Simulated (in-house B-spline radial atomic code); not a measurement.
Whole-atom quantities along the 16-electron series, configuration 1s2 2s2 2p6 3s2 3p1/2(2) 3p3/2(2). Breit and QED terms are first order and not part of the total energy; the density at the nucleus is averaged over the nuclear charge. Computed with a radial B-spline atomic code at the basis-set limit: Dirac-Hartree-Fock, jj configuration that fills j = l - 1/2 first, finite nuclei.

For ions that NIST doesn't list, the configuration is carried over from the isoelectronic series.

| ion | Z | E/Z² (Eh) | Σ<r²> (bohr²) | n(0)/Z³ (bohr⁻³) | Lamb diamagnetic shielding (ppm) | repulsion over attraction | Breit energy (eV) | vacuum polarisation (eV) |
| --- | --- | --- | --- | --- | --- | --- | --- | --- |
| Rf88+ | 104 | -2.5691 | 0.11301 | 12.871 | 11845.9 | 0.026366 | 1267.89 | -462.9 |
| Db89+ | 105 | -2.5815 | 0.10992 | 13.617 | 12087.7 | 0.025993 | 1314.09 | -493.75 |
| Sg90+ | 106 | -2.5942 | 0.10693 | 14.416 | 12336.9 | 0.025623 | 1361.87 | -526.81 |
| Bh91+ | 107 | -2.6072 | 0.10402 | 15.273 | 12594.3 | 0.025255 | 1411.29 | -562.25 |
| Hs92+ | 108 | -2.6206 | 0.1012 | 16.223 | 12860.5 | 0.02489 | 1462.47 | -600.44 |
| Mt93+ | 109 | -2.6342 | 0.098456 | 17.097 | 13133.7 | 0.024531 | 1515.27 | -640.61 |
| Ds94+ | 110 | -2.6482 | 0.095793 | 18.08 | 13416.9 | 0.024173 | 1570 | -683.97 |
| Rg95+ | 111 | -2.6626 | 0.093203 | 19.224 | 13711.5 | 0.023816 | 1626.8 | -731.06 |
| Cn96+ | 112 | -2.6775 | 0.090685 | 20.395 | 14016 | 0.023463 | 1685.6 | -781.34 |
| Fl98+ | 114 | -2.7084 | 0.085854 | 23.023 | 14660 | 0.022761 | 1809.86 | -893.71 |
| Mc99+ | 115 | -2.7246 | 0.083534 | 24.549 | 15002.1 | 0.022411 | 1875.63 | -956.87 |
| Lv100+ | 116 | -2.7412 | 0.081277 | 26.114 | 15356.6 | 0.022065 | 1943.84 | -1024.39 |
| Ts101+ | 117 | -2.7584 | 0.079078 | 27.857 | 15726.7 | 0.021719 | 2014.82 | -1097.62 |
| Og102+ | 118 | -2.7761 | 0.076936 | 29.738 | 16112.7 | 0.021375 | 2088.65 | -1176.69 |

Task: With what power of Z does the column «Σ<r²> (bohr²)» change over this range?

Result: A fit of the logarithm of its size against log Z from Z = 104 to 118 has slope -3.04. Unscreened non-relativistic hydrogenic orbitals would give -2.

Cost: 14 timed runs behind this took 0.14 to 0.23 s of wall time each (median 0.22 s), on one thread (processor not recorded).
